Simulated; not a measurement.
Results of a calculation; reference values are marked as such.
All-electron atom: the neptunium ion Np64+ in [Ar] 3d10 4s1. Code: a radial shooting solver on a logarithmic mesh with Libxc functionals. Model: non-relativistic Kohn-Sham, PBE, spin-polarised, spherical densities, point nucleus; open shells are filled with parallel spins first (spin-orbit coupling, left out, can overturn this in heavy ions); relativity is left out, which matters for an element this heavy.

Unscreened Slater integrals over Kohn-Sham orbitals (eV). They are taken over the spin-up orbitals.

integral,value
"F0(4s,4s)",77.953
"F0(4s,3d)",98.559
"G2(4s,3d)",8.9135
"F0(4s,3p)",96.085
"G1(4s,3p)",10.099
"F0(4s,3s)",94.958
"G0(4s,3s)",7.5905
"F0(3d,3d)",182.72
"F2(3d,3d)",94.625
"F4(3d,3d)",61.247
"F0(3d,3p)",166.35
"F2(3d,3p)",79.378
"G1(3d,3p)",81.860
"G3(3d,3p)",55.482
"F0(3d,3s)",160.46
"G2(3d,3s)",57.585
"F0(3p,3p)",156.78
"F2(3p,3p)",79.096
"F0(3p,3s)",151.93
"G1(3p,3s)",96.804
"F0(3s,3s)",148.01

Run time: the calculation behind this took 0.12 s of wall time on one thread (processor not recorded).
